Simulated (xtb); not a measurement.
cadmium atom (Cd), singlet (GFN-xTB shapes and energies of metal compounds can be far from the true ones).

xtb was given this input:
```
$ xtb mol.xyz --gfn 2 --json

# file mol.xyz
1

Cd     0.00000000     0.00000000     0.00000000
```

### Question
Give the total energy at the level GFN2-xTB (xtb 6.7.1).

### Answer
-0.533037 Ha
